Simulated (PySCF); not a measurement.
Intended: C2H5O (SMILES C1C[OH+]1), charge +1, singlet, at a GFN2-xTB geometry, M062X/6-31G*, TDA run with PySCF.

The PySCF input:
```python
from pyscf import gto, scf, dft, tdscf

mol = gto.M(
    atom='''
C    -0.04046149    0.72612472   -0.44062276
O     0.13213903    0.00998327    0.79933407
C    -0.00392786   -0.73449555   -0.42841980
H     0.84763084    1.27754798   -0.73314511
H    -0.97631255    1.25796217   -0.56708935
H    -0.91196936   -1.31448875   -0.54559744
H     0.91074188   -1.24564105   -0.71206477
H    -0.66086697   -0.00502153    1.37747944
''',
    basis='6-31g*',
    charge=1,
    verbose=4,
)

mf = dft.RKS(mol)
mf.xc = 'm062x'
mf.max_cycle = 2
mf.kernel()
td = mf.TDA()
td.nstates = 5
td.kernel()
td.analyze()
```

What the program printed (banner, timings and long lists left out):

```
      12 -> 13        0.68132
Excited State   2:     10.31667 eV    120.18 nm  f=0.0292
      10 -> 14       -0.23231
      11 -> 13       -0.35133
      11 -> 15        0.12923
      12 -> 14       -0.53351
Excited State   3:     10.84339 eV    114.34 nm  f=0.0054
      10 -> 13       -0.39997
      10 -> 15        0.12446
      11 -> 14       -0.53956
      12 -> 13        0.11587
      12 -> 15        0.10799
Excited State   4:     10.96899 eV    113.03 nm  f=0.0696
       9 -> 13        0.11113
      11 -> 13       -0.56530
      11 -> 15        0.10915
      12 -> 14        0.36637
Excited State   5:     11.39741 eV    108.78 nm  f=0.0189
      10 -> 13       -0.53621
      11 -> 14        0.37223
      12 -> 15       -0.20001

** Transition electric dipole moments (AU) **
state          X           Y           Z        Dip. S.      Osc.
  1        -0.0886     -0.0032     -0.1140      0.0208      0.0048
  2         0.0088     -0.3400      0.0031      0.1157      0.0292
  3        -0.0234     -0.0029     -0.1400      0.0202      0.0054
  4        -0.0128      0.5088     -0.0044      0.2590      0.0696
  5         0.1128      0.0011     -0.2345      0.0677      0.0189

** Transition velocity dipole moments (imaginary part, AU) **
state          X           Y           Z        Dip. S.      Osc.
  1        -0.0691     -0.0021     -0.0468      0.0070      0.0133
  2         0.0010     -0.0355      0.0004      0.0013      0.0022
  3         0.0227      0.0000     -0.0585      0.0039      0.0066
  4        -0.0027      0.1065     -0.0009      0.0114      0.0188
  5         0.0565      0.0007     -0.0894      0.0112      0.0178

** Transition magnetic dipole moments (imaginary part, AU) **
state          X           Y           Z
  1        -0.0170      0.6843     -0.0061
  2         0.2367      0.0085     -0.0064
  3         0.0348     -1.3292      0.0118
  4        -0.3620     -0.0174     -0.7466
  5         0.0015     -0.0402      0.0002
```

Question: Why isn't this the intended calculation, and what should change?

Answer: The response ran on an unconverged SCF. The run doesn't converge: `WARN: Ground state SCF is not converged`. Mend: converge the SCF first.
```diff
 mf.xc = 'm062x'
-mf.max_cycle = 2
 mf.kernel()
```
The mended run converges to -154.01046 Eh.
